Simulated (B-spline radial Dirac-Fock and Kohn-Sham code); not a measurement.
These are calculated numbers from a radial finite-basis atomic code; the model is multi-electron Dirac-Fock with separately optimised hole states, Breit and Lamb-shift corrections added in first order. Free atoms and ions in their tabulated ground configurations, energies from the vacuum level.

**Question.** Order these levels by binding energy, lowest first.
A. Md⁶⁺ 2p1/2
B. Tm²⁺ 1s
C. Sn⁵⁺ 1s
D. Ba²⁺ 1s
E. Ds⁵⁺ 2p1/2
F. Sb 1s

**Answer.** A (27539.3 eV), C (29276.5 eV), F (30498.8 eV), E (35812.5 eV), D (37460.4 eV), B (59402.1 eV).

**Question.** Order these levels by binding energy, lowest first.
A. Pr⁶⁺ 2p1/2
B. Pa²⁺ 3d5/2
C. In 2p3/2
D. Pr⁵⁺ 2s
E. U⁺ 3p3/2
F. Os⁺ 3p1/2

**Answer.** F (2816.5 eV), B (3462.0 eV), C (3739.2 eV), E (4324.3 eV), A (6534.9 eV), D (6925.3 eV).
